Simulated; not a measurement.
Basis-set extrapolation for `[CH3][Al]([F])[N]=C=O` (PBE0-D4/def2-TZVP geometry, frozen core). Multiplicity 1, RHF reference.

```json
{"": "HF", "def2-TZVPP": "-548.456029", "def2-QZVPP": "-548.477255"}
{"": "MP2 correlation", "def2-TZVPP": "-1.060309", "def2-QZVPP": "-1.143343"}
{"": "CCSD(T) correlation", "def2-TZVPP": "-1.116123", "def2-QZVPP": "not run"}
```

Energies in hartree. Use E(X) = E(∞) + A·exp(−7.88·√X) for Hartree–Fock and E(X) = E(∞) + B·X^(−2.97) for correlation, with X = 3 and 4, and add CCSD(T) minus MP2 of the smaller set to the MP2 limit.

**Question.** What is the CCSD(T) energy at the basis-set limit?

**Answer.** HF limit: -548.477255 + (-0.021226) × 0.13774 = -548.48018. MP2 limit: -1.143343 + (-0.083034) × 0.74074 = -1.20485. Higher-order term: -1.116123 − (-1.060309) = -0.05581. Total: -549.74084 hartree, 4.59 eV below CCSD(T)/def2-TZVPP.

Wall times of runs on this molecule (9 atoms): PBE0-D4/def2-TZVPP single point, 1.5 s; PBE0-D4/def2-TZVP vibrational analysis, 68 s. They ran on 4 threads of Intel Xeon Platinum 8581C. The hosts were shared, and the program was a development build.
